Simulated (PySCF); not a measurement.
A side-by-side comparison of computed properties.

First species: C5H8F3NO.
SMILES: `CCC(=O)NCC(F)(F)F`

Second species: C5H9NOSi2.
Structure used (GFN2-xTB), in Å, numbered top down from 1:
```
atom  x, y, z in Å
N1    -2.2822    2.6213    0.4498
C2    -1.5857    1.7217    0.3118
C3    -0.6964    0.6220    0.1693
C4    -1.3886   -0.7418    0.2956
O5    -0.5101   -1.6711   -0.3027
C6     0.4663   -0.9506   -1.0898
C7    -0.0999    0.4557   -1.2349
Si8    1.9539   -0.9002    0.1266
Si9    0.8072    0.6725    1.4045
H10   -1.5744   -1.0427    1.3312
H11   -2.3507   -0.7451   -0.2407
H12    0.5820   -1.4729   -2.0401
H13    0.6631    1.1964   -1.4763
H14   -0.8832    0.4999   -1.9976
H15    2.1439   -2.2417    0.6706
H16    3.1784   -0.4408   -0.5447
H17    1.2804    2.0605    1.4157
H18    0.2873    0.3632    2.7400
```

Levels: PBE0/pcSseg-1 for HOMO energy, LUMO energy and HOMO–LUMO gap. Geometries: GFN2-xTB. All species are isolated and taken at one optimised geometry, non-relativistic unless stated. Electronic properties by PySCF.

Dipoles, sizes and rotational constants follow the conformer. The torsions of the flexible species, by atom-mapped SMILES:
- `[CH3:1][CH2:2][C:3](=[O:4])[NH:5][CH2:6][C:7]([F:8])([F:9])[F:10]`: C1–C2–C3–O4 -15°, C2–C3–N5–C6 -176°, C3–N5–C6–C7 112°, N5–C6–C7–F8 -60°

The conformers of `N#C[C@@]12CO[C@@H](C1)[SiH2][SiH2]2` aren't listed.

| property | column X | column Y |
| --- | --- | --- |
| HOMO energy | -7.79 eV | -7.31 eV |
| LUMO energy | 0.44 eV | -0.68 eV |
| HOMO–LUMO gap | 8.23 eV | 6.63 eV |

Q: Which column belongs to which species?

A: Column X is the first species and column Y the second. The first has 18 atoms and 80 electrons, the second 18 and 82.

Q: How does each property change from the first species to the second?

A: HOMO energy +0.48 eV; LUMO energy -1.12 eV; HOMO–LUMO gap -1.60 eV.

Of two timed runs behind this (PBE0/pcSseg-1 NMR shielding; inputs of 18 atoms), the shorter took 31 s of wall time and the longer 53 s, on one thread of Arm Neoverse V1 (where recorded). Some hosts were shared, so the times are rough.
